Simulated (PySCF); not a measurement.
Isomers of C5H5F3O, one GFN2-xTB conformer each. Single-point energies are computed at PBE0/pcSseg-1 (PySCF, gas phase, no added dispersion term), electronic only.

**Question.** Rank them by PBE0/pcSseg-1 energy, lowest first (kJ/mol).
A. `[CH2:1]=[CH:2][O:3][C:4](=[CH2:5])[C:6]([F:7])([F:8])[F:9]` with C1–C2–O3–C4 -162°, C2–O3–C4–C5 17°
B. `[CH3:1]/[C:2]([CH:3]=[O:4])=[CH:5]/[C:6]([F:7])([F:8])[F:9]` with C1–C2–C3–O4 0°
C. `[O:1]=[C:2]([F:3])[C@@:4]1([F:5])[CH2:6][CH2:7][C@H:8]1[F:9]` with O1–C2–C4–F5 -156°, C2–C4–C6–C7 101°, C4–C6–C7–C8 13°, C6–C7–C8–F9 -132°, C2–C4–C8–C7 -102°
D. `FC(F)(F)[C@H]1C=COC1`
E. `[O:1]=[C:2]=[CH:3][CH2:4][C@@H:5]([F:6])[CH:7]([F:8])[F:9]` with C2–C3–C4–C5 110°, C3–C4–C5–F6 65°, C4–C5–C7–F8 81°
F. `[CH:1]#[C:2][C@@H:3]([CH2:4][OH:5])[C:6]([F:7])([F:8])[F:9]` with C2–C3–C4–O5 -66°, C3–C4–O5–H 61°
G. `[F:1][CH:2]([F:3])[C@@H:4]1[CH:5]=[CH:6][C@@H:7]([F:8])[O:9]1` with F1–C2–C4–C5 -76°
H. `[CH3:1][C:2](=[O:3])/[C:4]([F:5])=[CH:6]/[CH:7]([F:8])[F:9]` with C1–C2–C4–F5 0°, C4–C6–C7–F8 120°

**Answer.** D (0.0), B (11.5), C (18.7), G (36.0), H (39.3), E (63.5), A (102.3), F (142.5).

As drawn, the lowest has a C=C bond outside aromatic rings, which the highest lacks; the highest has a C≡C bond and an O–H bond, which the lowest lacks. Neighbours about 10 kJ/mol apart or less (C/C(C=O)=C/C(F)(F)F and O=C(F)[C@@]1(F)CC[C@H]1F; FC(F)[C@@H]1C=C[C@@H](F)O1 and CC(=O)/C(F)=C/C(F)F) can change places with a better method, another conformer or zero-point energy. GFN2-xTB itself gives, in the same order: 0.0, 88.5, 34.5, 34.1, 86.9, 84.1, 125.6, 160.1. Both levels put the same isomer lowest; measured from each level's own lowest isomer, the values differ by up to 77.0 kJ/mol (C/C(C=O)=C/C(F)(F)F: 88.5 against 11.5).

**Question.** Which frontier levels, dipoles and rotational constants go with these structures?

**Answer.** 
```tsv
SMILES	HOMO (eV, PBE0/pcSseg-1)	LUMO (eV)	dipole (D)	A, B, C (MHz)
FC(F)(F)[C@H]1C=COC1	-6.77	0.31	1.87	3226, 1268, 1129
C/C(C=O)=C/C(F)(F)F	-8.01	-2.54	2.62	2952, 1019, 877.2
O=C(F)[C@@]1(F)CC[C@H]1F	-9.08	-1.08	3.58	2149, 1481, 1372
FC(F)[C@@H]1C=C[C@@H](F)O1	-8.37	-0.63	0.98	3936, 982.2, 957.4
CC(=O)/C(F)=C/C(F)F	-8.19	-2.37	2.99	3307, 803.1, 732.6
O=C=CC[C@@H](F)C(F)F	-7.06	-1.19	1.06	2843, 776.0, 695.9
C=COC(=C)C(F)(F)F	-7.23	-0.71	3.09	3172, 1012, 891.5
C#C[C@@H](CO)C(F)(F)F	-8.26	0.40	1.93	2141, 1354, 992.8
```

Cost: 8 timed runs behind this (PBE0/pcSseg-1 NMR shielding; inputs of 14 atoms) needed 18 to 54 s of wall time each (median 44 s), on one thread of various Arm Neoverse and Intel Xeon processors (where recorded). Some hosts were shared with other jobs.
